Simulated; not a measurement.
Er3+, configuration [Xe] 4f11.

All-electron calculation, scalar-relativistic Kohn-Sham, r2SCAN, spin-polarised, spherical densities, finite nucleus; open shells are filled with parallel spins first (spin-orbit coupling, left out, can overturn this in heavy ions); meta-GGA in the generalised Kohn-Sham scheme; Fermi nuclear charge, rms radius 5.2516 fm. Program: a radial shooting solver on a logarithmic mesh with Libxc functionals.

Energy parts (eV):
total: -356056.76
kinetic: 385981.75
electron-nucleus: -871688.69
Hartree: 137192.60
exchange-correlation: -7542.42

Orbitals (lengths in bohr, moments of r in powers of bohr):
orbital  occ.  eigenvalue (eV)      <r^4>
1s up       1        -57476.98  8.656e-07
1s down     1        -57476.98  8.656e-07
2s up       1        -9706.800  0.0001345
2s down     1        -9706.795  0.0001345
2p up       3        -8586.029  0.0001024
2p down     3        -8586.017  0.0001023
3s up       1        -2210.695   0.005062
3s down     1        -2208.952   0.005052
3p up       3        -1868.046   0.005359
3p down     3        -1866.302   0.005346
3d up       5        -1438.595   0.004224
3d down     5        -1437.256   0.004209
4s up       1        -469.1083     0.1231
4s down     1        -465.4356     0.1232
4p up       3        -355.7667     0.1624
4p down     3        -352.1229     0.1627
4d up       5        -203.2386     0.2518
4d down     5        -199.6105     0.2540
4f up       7         -36.7434      1.441
4f down     4         -33.4696      1.697
5s up       1         -84.1971      4.207
5s down     1         -82.6254      4.386
5p up       3         -56.7675      7.892
5p down     3         -55.7125      8.252

The highest occupied level is 4f down at -33.470 eV. For comparison, the ionisation energy in NIST's Atomic Spectra Database is 42.42 eV (semi-empirical). In exact Kohn-Sham theory the highest level is minus the ionisation energy, but local and semilocal functionals leave it too shallow, through self-interaction and a potential that decays too fast; potentials with the right tail come closer. Spin moment in Bohr magnetons: 3.

Timing: the calculation behind this needed 0.35 s (wall time) on one thread (processor not recorded).
